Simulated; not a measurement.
## Nudged elastic band run: F2H6N2Si

Input file:

```yaml
crystal:
  periodic: [false, false, false]
  atoms:
    - { symbol: Si, position_ang: [-0.022777, -0.545816, 0.087954] }
    - { symbol: "N", position_ang: [-0.086627, 0.049771, 1.681566] }
    - { symbol: H, position_ang: [-0.970916, 0.299403, 2.112236] }
    - { symbol: H, position_ang: [0.617734, -0.201216, 2.366843] }
    - { symbol: "N", position_ang: [1.504429, -0.261588, -0.594086] }
    - { symbol: H, position_ang: [1.856952, -0.834744, -1.352998] }
    - { symbol: H, position_ang: [1.938298, 0.654331, -0.563791] }
    - { symbol: F, position_ang: [-1.292811, 0.132681, -0.658724] }
    - { symbol: F, position_ang: [-0.279748, -2.137241, -0.092627] }
    - { symbol: H, position_ang: [1.480322, 3.125769, 1.722608] }
    - { symbol: H, position_ang: [1.089245, 2.47105, 1.698918] }
basis:
  gaussian: { orbitals: def2-SVP }
hamiltonian:
  xc: b3lyp
neb:
  order_check: false
  images: 7
  f_tol: 0.05
  max_iterations: 60
  final_atoms:
    - { symbol: Si, position_ang: [-0.12371902, 0.302967, -0.20720184] }
    - { symbol: "N", position_ang: [0.66018809, 0.49503808, 2.09050102] }
    - { symbol: H, position_ang: [-0.23156459, 0.39516965, 2.57957052] }
    - { symbol: H, position_ang: [1.27169466, -0.23316768, 2.46748623] }
    - { symbol: "N", position_ang: [1.50809747, -0.07733361, -0.53866627] }
    - { symbol: H, position_ang: [1.75706751, -0.34656039, -1.4839161] }
    - { symbol: H, position_ang: [2.25870928, -0.17961858, 0.12803052] }
    - { symbol: F, position_ang: [-0.72473721, 0.17818772, -1.72913171] }
    - { symbol: F, position_ang: [-1.02138935, -0.83327615, 0.55733307] }
    - { symbol: H, position_ang: [-0.57607114, 1.65326774, 0.18101971] }
    - { symbol: H, position_ang: [1.0558253, 1.39772623, 2.36287386] }
  initial_path:
    images:
      - { positions_ang: [[-0.022777, -0.545816, 0.087954], [-0.086627, 0.049771, 1.681566], [-0.970916, 0.299403, 2.112236], [0.617734, -0.201216, 2.366843], [1.504429, -0.261588, -0.594086], [1.856952, -0.834744, -1.352998], [1.938298, 0.654331, -0.563791], [-1.292811, 0.132681, -0.658724], [-0.279748, -2.137241, -0.092627], [1.480322, 3.125769, 1.722608], [1.089245, 2.47105, 1.698918]] }
      - { positions_ang: [[-0.01658179, -0.43051894, 0.07651687], [-0.05083611, 0.06719661, 1.81164883], [-0.92529363, 0.18650325, 2.27953615], [0.69533495, -0.02820148, 2.44446293], [1.55313411, -0.20620785, -0.59902812], [1.95484512, -0.86103177, -1.19581057], [1.98829345, 0.71217593, -0.64420637], [-1.17928438, 0.37716467, -0.63943049], [-0.37940214, -1.96995913, -0.15494433], [1.25510815, 2.7272057, 1.40009103], [0.93878328, 2.17807302, 1.62906307]] }
      - { positions_ang: [[-0.01038659, -0.31522188, 0.06507973], [-0.01504521, 0.08462222, 1.94173166], [-0.87967126, 0.0736035, 2.44683629], [0.7729359, 0.14481304, 2.52208287], [1.60183921, -0.15082769, -0.60397024], [2.05273823, -0.88731954, -1.03862313], [2.0382889, 0.77002087, -0.72462173], [-1.06575777, 0.62164833, -0.62013697], [-0.47905629, -1.80267727, -0.21726167], [1.02989431, 2.32864239, 1.07757405], [0.78832156, 1.88509604, 1.55920813]] }
      - { positions_ang: [[-0.00419138, -0.19992483, 0.0536426], [0.02074568, 0.10204782, 2.07181449], [-0.83404889, -0.03929625, 2.61413644], [0.85053685, 0.31782756, 2.5997028], [1.65054432, -0.09544754, -0.60891235], [2.15063135, -0.91360731, -0.8814357], [2.08828436, 0.8278658, -0.8050371], [-0.95223115, 0.866132, -0.60084346], [-0.57871043, -1.6353954, -0.279579], [0.80468046, 1.93007909, 0.75505708], [0.63785985, 1.59211905, 1.4893532]] }
      - { positions_ang: [[0.00200382, -0.08462777, 0.04220547], [0.05653658, 0.11947343, 2.20189732], [-0.78842653, -0.152196, 2.78143658], [0.9281378, 0.49084208, 2.67732273], [1.69924942, -0.04006739, -0.61385447], [2.24852446, -0.93989508, -0.72424826], [2.13827981, 0.88571073, -0.88545246], [-0.83870454, 1.11061567, -0.58154994], [-0.67836458, -1.46811353, -0.34189633], [0.57946661, 1.53151579, 0.4325401], [0.48739813, 1.29914207, 1.41949827]] }
      - { positions_ang: [[-0.02942689, 0.01227092, -0.02014636], [0.20744946, 0.2133646, 2.17404824], [-0.64921104, -0.01535459, 2.73097007], [1.01402702, 0.30983964, 2.62486361], [1.65146143, -0.04938394, -0.59505742], [2.12566023, -0.7915614, -0.91416522], [2.16838718, 0.61937841, -0.63208172], [-0.8102127, 0.87750868, -0.86844538], [-0.76412077, -1.30940419, -0.11708898], [0.29058218, 1.56195378, 0.36966], [0.62950492, 1.32378811, 1.65534216]] }
      - { positions_ang: [[-0.0608576, 0.10916962, -0.08249818], [0.35836234, 0.30725576, 2.14619917], [-0.50999556, 0.12148682, 2.68050355], [1.09991623, 0.1288372, 2.57240448], [1.60367344, -0.0587005, -0.57626037], [2.00279599, -0.64322773, -1.10408218], [2.19849454, 0.35304608, -0.37871097], [-0.78172087, 0.64440169, -1.15534082], [-0.84987696, -1.15069484, 0.10771837], [0.00169774, 1.59239176, 0.3067799], [0.77161171, 1.34843415, 1.89118606]] }
      - { positions_ang: [[-0.09228831, 0.20606831, -0.14485001], [0.50927521, 0.40114692, 2.11835009], [-0.37078007, 0.25832823, 2.63003703], [1.18580544, -0.05216524, 2.51994536], [1.55588546, -0.06801706, -0.55746332], [1.87993175, -0.49489406, -1.29399914], [2.22860191, 0.08671375, -0.12534022], [-0.75322904, 0.41129471, -1.44223626], [-0.93563315, -0.9919855, 0.33252572], [-0.2871867, 1.62282975, 0.2438998], [0.91371851, 1.37308019, 2.12702996]] }
      - { positions_ang: [[-0.12371902, 0.302967, -0.20720184], [0.66018809, 0.49503808, 2.09050102], [-0.23156459, 0.39516965, 2.57957052], [1.27169466, -0.23316768, 2.46748623], [1.50809747, -0.07733361, -0.53866627], [1.75706751, -0.34656039, -1.4839161], [2.25870928, -0.17961858, 0.12803052], [-0.72473721, 0.17818772, -1.72913171], [-1.02138935, -0.83327615, 0.55733307], [-0.57607114, 1.65326774, 0.18101971], [1.0558253, 1.39772623, 2.36287386]] }
```

Launched with:

```bash
$ dft run input.yaml --threads 2 --pin off --max-ram 3072MiB --backend cpu --events-out ev --progress --plain --runs-dir out
```

Output, in part (warnings, iteration lines, the closing report on the highest movable image, with atoms numbered from 0):

```
NEB end point (image 0): max|allowed force component| = 1.023e-2 eV/Å (the criterion of neb.relax_end_points is 1.000e-2)
NEB end point (image 8): max|allowed force component| = 1.809e-2 eV/Å (the criterion of neb.relax_end_points is 1.000e-2)
NEB iter   1: max|band force component| = 2.645e1 eV/Å  barrier→ = 8.7319 eV  barrier← = 8.4868 eV  Δτ_max = 0.2000 Å  (227 SCF iters)
NEB iter   2: max|band force component| = 6.255e0 eV/Å  barrier→ = 3.2777 eV  barrier← = 3.0326 eV  Δτ_max = 0.2000 Å  (199 SCF iters)
NEB iter   3: max|band force component| = 6.646e0 eV/Å  barrier→ = 1.8840 eV  barrier← = 1.6389 eV  Δτ_max = 0.1001 Å  (190 SCF iters)
NEB iter   4: max|band force component| = 1.325e0 eV/Å  barrier→ = 1.8464 eV  barrier← = 1.6013 eV  Δτ_max = 0.1980 Å  (181 SCF iters)
NEB iter   5: max|band force component| = 1.020e0 eV/Å  barrier→ = 2.0960 eV  barrier← = 1.8509 eV  Δτ_max = 0.1943 Å  (182 SCF iters)
NEB iter   6: max|band force component| = 2.117e0 eV/Å  barrier→ = 2.2768 eV  barrier← = 2.0316 eV  Δτ_max = 0.1007 Å  (183 SCF iters)
NEB iter   7: max|band force component| = 8.754e-1 eV/Å  barrier→ = 2.2817 eV  barrier← = 2.0366 eV  Δτ_max = 0.2000 Å  (174 SCF iters)
NEB iter   8: max|band force component| = 1.427e0 eV/Å  barrier→ = 1.9119 eV  barrier← = 1.6668 eV  Δτ_max = 0.1014 Å  (183 SCF iters)
NEB iter   9: max|band force component| = 1.187e0 eV/Å  barrier→ = 1.6243 eV  barrier← = 1.3792 eV  Δτ_max = 0.0995 Å  (173 SCF iters)
NEB iter  10: max|band force component| = 1.114e0 eV/Å  barrier→ = 1.3889 eV  barrier← = 1.1437 eV  Δτ_max = 0.1002 Å  (178 SCF iters)
NEB iter  11: max|band force component| = 1.460e0 eV/Å  barrier→ = 1.2046 eV  barrier← = 0.9594 eV  Δτ_max = 0.0503 Å  (185 SCF iters)
NEB iter  12: max|band force component| = 6.899e-1 eV/Å  barrier→ = 1.2022 eV  barrier← = 0.9571 eV  Δτ_max = 0.1001 Å  (168 SCF iters)
NEB iter  13: max|band force component| = 1.271e0 eV/Å  barrier→ = 1.3256 eV  barrier← = 1.0805 eV  CI = image 3  Δτ_max = 0.2000 Å  (182 SCF iters)
NEB iter  14: max|band force component| = 1.621e0 eV/Å  barrier→ = 1.5211 eV  barrier← = 1.2760 eV  CI = image 3  Δτ_max = 0.1987 Å  (182 SCF iters)
NEB iter  15: max|band force component| = 1.464e0 eV/Å  barrier→ = 1.8482 eV  barrier← = 1.6030 eV  CI = image 3  Δτ_max = 0.2000 Å  (182 SCF iters)
NEB iter  16: max|band force component| = 2.528e0 eV/Å  barrier→ = 2.1009 eV  barrier← = 1.8558 eV  CI = image 3  Δτ_max = 0.0980 Å  (178 SCF iters)
NEB iter  17: max|band force component| = 7.689e-1 eV/Å  barrier→ = 1.9325 eV  barrier← = 1.6874 eV  CI = image 3  Δτ_max = 0.0764 Å  (176 SCF iters)
NEB iter  18: max|band force component| = 3.369e-1 eV/Å  barrier→ = 1.9028 eV  barrier← = 1.6576 eV  CI = image 3  Δτ_max = 0.0484 Å  (173 SCF iters)
NEB iter  19: max|band force component| = 1.320e-1 eV/Å  barrier→ = 1.8933 eV  barrier← = 1.6482 eV  CI = image 3  Δτ_max = 0.2000 Å  (176 SCF iters)
NEB iter  20: max|band force component| = 5.123e-1 eV/Å  barrier→ = 1.8905 eV  barrier← = 1.6454 eV  CI = image 3  Δτ_max = 0.1011 Å  (176 SCF iters)
NEB iter  21: max|band force component| = 1.359e-1 eV/Å  barrier→ = 1.8883 eV  barrier← = 1.6432 eV  CI = image 3  Δτ_max = 0.2000 Å  (166 SCF iters)
NEB iter  22: max|band force component| = 3.198e-1 eV/Å  barrier→ = 1.8883 eV  barrier← = 1.6432 eV  CI = image 3  Δτ_max = 0.0729 Å  (174 SCF iters)
NEB iter  23: max|band force component| = 2.055e-1 eV/Å  barrier→ = 1.8879 eV  barrier← = 1.6428 eV  CI = image 3  Δτ_max = 0.0838 Å  (165 SCF iters)
NEB iter  24: max|band force component| = 1.644e-1 eV/Å  barrier→ = 1.8878 eV  barrier← = 1.6427 eV  CI = image 3  Δτ_max = 0.0718 Å  (165 SCF iters)
NEB iter  25: max|band force component| = 4.611e-1 eV/Å  barrier→ = 1.8878 eV  barrier← = 1.6427 eV  CI = image 3  Δτ_max = 0.0364 Å  (161 SCF iters)
NEB iter  26: max|band force component| = 5.743e-2 eV/Å  barrier→ = 1.8878 eV  barrier← = 1.6427 eV  CI = image 3  Δτ_max = 0.0721 Å  (156 SCF iters)
NEB iter  27: max|band force component| = 2.221e-1 eV/Å  barrier→ = 1.8878 eV  barrier← = 1.6427 eV  CI = image 3  Δτ_max = 0.0362 Å  (158 SCF iters)
NEB iter  28: max|band force component| = 8.950e-2 eV/Å  barrier→ = 1.8878 eV  barrier← = 1.6427 eV  CI = image 3  Δτ_max = 0.0723 Å  (149 SCF iters)
NEB iter  29: max|band force component| = 1.566e-1 eV/Å  barrier→ = 1.8878 eV  barrier← = 1.6426 eV  CI = image 3  Δτ_max = 0.0361 Å  (156 SCF iters)
NEB iter  30: max|band force component| = 7.310e-2 eV/Å  barrier→ = 1.8878 eV  barrier← = 1.6426 eV  CI = image 3  Δτ_max = 0.0362 Å  (153 SCF iters)
NEB iter  31: max|band force component| = 4.786e-2 eV/Å  barrier→ = 1.8878 eV  barrier← = 1.6426 eV  CI = image 3  Δτ_max = 0.0000 Å  (337 SCF iters)
Total energy: -16383.34351468 eV, -602.0767691355 hartree
Atom 0 at     0.189800     0.123911     0.163214 Å, force    -0.000383     0.000099    -0.000431 eV/Å
Atom 1 at     0.084032     0.269020     2.017084 Å, force    -0.000043     0.000344    -0.000163 eV/Å
Atom 2 at    -0.869162     0.318876     2.385466 Å, force     0.000174    -0.000065    -0.000049 eV/Å
Atom 3 at     0.639963    -0.378487     2.580807 Å, force     0.000252     0.000198    -0.000246 eV/Å
Atom 4 at     1.717032    -0.005329    -0.572369 Å, force     0.000506    -0.000591     0.000509 eV/Å
Atom 5 at     1.965789    -0.857476    -1.066013 Å, force     0.000106     0.000122    -0.000081 eV/Å
Atom 6 at     2.290106     0.794953    -0.807125 Å, force    -0.000252     0.000334    -0.000092 eV/Å
Atom 7 at    -1.173445     0.773641    -0.440714 Å, force    -0.000720    -0.000087    -0.000076 eV/Å
Atom 8 at    -0.237209    -1.461841     0.032432 Å, force    -0.000032     0.000008    -0.000195 eV/Å
Atom 9 at     0.697180     1.814719     0.569724 Å, force     0.000551    -0.001505     0.001391 eV/Å
Atom 10 at     0.530015     1.360414     1.545394 Å, force    -0.000160     0.001143    -0.000567 eV/Å
Dipole moment:     0.405016    -0.019256     0.540674 e Å
```

The run converged. Neighbouring images differ by up to 1.6 eV, so the band resolves the path poorly. A vibrational analysis at the climbing image gives one clearly imaginary mode, 1420i cm⁻¹: a first-order saddle point. The orbitals stay closed-shell, which can raise the energy where a bond breaks towards radicals; this wasn't checked here.

Final band (atoms are numbered from 1 in the order of the input):

```tsv
image	path coordinate (Å)	energy (kJ/mol)	Si1–N2 (Å)	H10–H11 (Å)	Si1–H10 (Å)
0	0.00	0.0	1.70	0.76	4.29
1	1.09	1.8	1.70	0.76	3.70
2	2.17	28.5	1.71	0.77	2.72
3	3.26	182.1	1.86	1.09	1.81
4	4.56	66.9	2.10	2.33	1.51
5	5.87	59.2	2.87	2.89	1.47
6	7.17	43.2	3.17	3.45	1.47
7	8.47	30.8	3.10	3.48	1.47
8	9.78	23.7	2.44	2.74	1.48
```

Run time: 9.2 min on 2 threads of Intel(R) Xeon(R) Platinum 8259CL CPU @ 2.50GHz (Skylake/Cascade Lake) (shared host), peak memory 0.26 GiB.
